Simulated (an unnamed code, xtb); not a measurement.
**A geometry optimisation of CHFOSi− with r2SCAN-D4/def2-SVPD**

The starting geometry of this gas-phase doublet has its atoms placed at random.

```yaml
atoms:
  - { symbol: C, position_ang: [-0.3789, -0.0039, -2.0217] }
  - { symbol: F, position_ang: [-1.2830, 1.4250, 0.6292] }
  - { symbol: O, position_ang: [1.1469, -1.4413, 0.2822] }
  - { symbol: Si, position_ang: [-0.7833, 0.0214, -0.2855] }
  - { symbol: H, position_ang: [-0.1756, 1.4708, -0.6547] }
```

Question: Guess where an optimisation with r2SCAN-D4/def2-SVPD ends from this start.

Answer: It ends as a structure given below by its coordinates. Contacts that open: Si4–H5 (1.61 → 2.57 Å). Contacts that close: C1–H5 (2.02 → 1.10 Å), O3–Si4 (2.49 → 1.57 Å).

The energy falls by 7.91 eV over 23 steps:

```json
{"step": "1", "E − E(last) (eV)": "7.906"}
{"step": "3", "E − E(last) (eV)": "3.585"}
{"step": "6", "E − E(last) (eV)": "0.636"}
{"step": "8", "E − E(last) (eV)": "0.213"}
{"step": "11", "E − E(last) (eV)": "0.030"}
{"step": "13", "E − E(last) (eV)": "0.006"}
{"step": "16", "E − E(last) (eV)": "0.004"}
{"step": "18", "E − E(last) (eV)": "0.002"}
{"step": "21", "E − E(last) (eV)": "0.000"}
{"step": "23", "E − E(last) (eV)": "0.000"}
```

Final geometry (Å):

```xyz
5

C    -0.5013    0.6957   -1.5853
F    -1.4195    0.6351    1.0608
O     0.5011   -1.2033    0.6186
Si   -0.2539    0.0322    0.0200
H     0.1998    1.3122   -2.1647
```

From the same start GFN2-xTB reaches the same bonding as this run.

From so rough a start the end depends on the optimiser's path, so another program may land elsewhere. No frequencies were run, so the end isn't proven a minimum. Open shells are spin-unrestricted. Run with the unnamed code, 3 min on 2 threads of Arm Neoverse V1, on a shared host.
